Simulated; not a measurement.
Values are calculated unless marked as measured or tabulated.
Question: Mean orbital radii <r> (bohr) of neutral bohrium, [Rn] 5f14 6d5 7s2, of relativity; Dirac values are averaged over j with weights 2j + 1. Spin-unpolarised spherical Kohn-Sham, PBE, point nucleus unless stated (finite: rms radius 5.9733 fm), a radial shooting solver on a logarithmic mesh with Libxc functionals. A level marked "c x" has the speed of light scaled by that factor and shares open shells by 2j + 1; other Dirac levels either fill j = l - 1/2 first or share by 2j + 1.

| shell | non-rel. |
|---|---|
| 4s | 0.3005 |
| 4p | 0.2978 |
| 4d | 0.2895 |
| 4f | 0.2686 |
| 5s | 0.5955 |
| 5p | 0.6121 |
| 5d | 0.6540 |
| 6s | 1.301 |
| 5f | 0.7878 |
| 6p | 1.435 |
| 6d | 2.043 |
| 7s | 3.732 |

Give the values at the level "Dirac, 2j+1 shares, finite nucleus".

Answer: 
shell  Dirac, 2j+1 shares, finite nucleus  change of magnitude (%)
4s                                 0.2487                   -17.25
4p                                 0.2722                    -8.60
4d                                 0.2848                    -1.60
4f                                 0.2726                    +1.50
5s                                 0.4974                   -16.48
5p                                 0.5640                    -7.87
5d                                 0.6506                    -0.52
6s                                  1.056                   -18.82
5f                                 0.8343                    +5.91
6p                                  1.319                    -8.12
6d                                  2.225                    +8.91
7s                                  2.888                   -22.60

Of two timed runs behind this, the shorter took 0.16 s of wall time and the longer 0.24 s, on one thread (processor not recorded).
